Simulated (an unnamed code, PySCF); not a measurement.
Reaction R1 + R2 → P1, each structure at its B3LYP-D3(BJ)/def2-TZVP stationary point, reached from a drawn start (curvature not checked).
R1, H2O (SMILES O) (charge 0, multiplicity 1, Z-matrix in Å and degrees):
```
O
H 1 0.9627
H 1 0.9627 2 105.24
```
P1, B2H6O2 (SMILES BO.BO) (charge 0, multiplicity 1, Z-matrix in Å and degrees):
```
B
O 1 1.3470
H 2 0.9635 1 114.34
H 1 1.1945 2 121.79 3 0.97
H 1 1.1973 4 122.25 2 -178.51
H 5 1.9546 1 115.58 4 -40.59
O 6 0.9661 5 152.44 1 -48.16
B 7 1.3473 6 113.49 5 3.07
H 8 1.1921 7 117.39 6 -179.90
H 8 1.2000 9 121.97 7 179.90
```
R2: B2H4O (SMILES BOB), charge 0, multiplicity 1.

P less R. No zero-point or thermal terms. One arrangement of each flexible species, with no search for the lowest. No counterpoise correction.

Correlated levels freeze the cores. CBS(a, b) extrapolates the correlation energy as X⁻³ and adds the Hartree–Fock energy of set b.

Run with the unnamed code (Gaussian orbitals); PySCF for the D3/D4 terms. Each number belongs to the level named beside it.

Q: Estimate the reaction energy that MP2/CBS(aug-cc-pVTZ, aug-cc-pVQZ) + ΔCCSD(T)/aug-cc-pVTZ returns for this input.

A: -408 meV

Q: What is the computed reaction energy (CAM-B3LYP-D3(BJ)/def2-TZVPPD)?

A: -366 meV

Q: Estimate the reaction energy that CCSD/aug-cc-pVDZ returns for this input.

A: -487 meV

The unnamed code is a first-principles code.
